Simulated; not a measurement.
Tb2+, configuration [Xe] 4f9.

Calculated with a radial shooting solver on a logarithmic mesh with Libxc functionals: scalar-relativistic Kohn-Sham, exchange-only PBE, spin-polarised, spherical densities, finite nucleus; open shells are filled with parallel spins first (spin-orbit coupling, left out, can overturn this in heavy ions); Fermi nuclear charge, rms radius 5.06 fm.

Energy parts (eV):
| part | energy |
|---|---|
| total | -318478.96 |
| kinetic | 342820.69 |
| electron-nucleus | -777602.53 |
| Hartree | 123161.79 |
| exchange | -6858.92 |

Orbitals (lengths in bohr, moments of r in powers of bohr):
orbital  occ.  eigenvalue (eV)      <r>
1s up       1        -51865.64  0.02151
1s down     1        -51865.64  0.02151
2s up       1        -8608.172  0.09150
2s down     1        -8608.136  0.09150
2p up       3        -7651.303  0.08088
2p down     3        -7651.278  0.08088
3s up       1        -1919.315   0.2395
3s down     1        -1917.386   0.2393
3p up       3        -1624.168   0.2382
3p down     3        -1622.246   0.2380
3d up       5        -1239.220   0.2166
3d down     5        -1237.752   0.2164
4s up       1        -391.7002   0.5416
4s down     1        -387.1720   0.5416
4p up       3        -294.5337   0.5738
4p down     3        -290.0356   0.5738
4d up       5        -161.1560   0.6239
4d down     5        -156.6929   0.6245
4f up       7         -17.1679   0.8803
4f down     2         -13.2840   0.9418
5s up       1         -61.2252    1.319
5s down     1         -58.7632    1.337
5p up       3         -38.2739    1.555
5p down     3         -36.4782    1.586

The highest occupied level is 4f down at -13.284 eV. For comparison, the ionisation energy in NIST's Atomic Spectra Database is 21.82 eV (semi-empirical). In exact Kohn-Sham theory the highest level is minus the ionisation energy, but local and semilocal functionals leave it too shallow, through self-interaction and a potential that decays too fast; potentials with the right tail come closer. The density falls to 0.001 e/bohr^3 at r = 3.46 bohr. Spin moment in Bohr magnetons: 5. The electron density at the nucleus is 7.203e+05 e/bohr^3 (large components only).

Run on one thread of a shared host, so times are rough (Intel(R) Xeon(R) Platinum 8375C CPU @ 2.90GHz): 0.27 s of CPU time, 0.27 s wall, 17 iterations on 2254 mesh points.
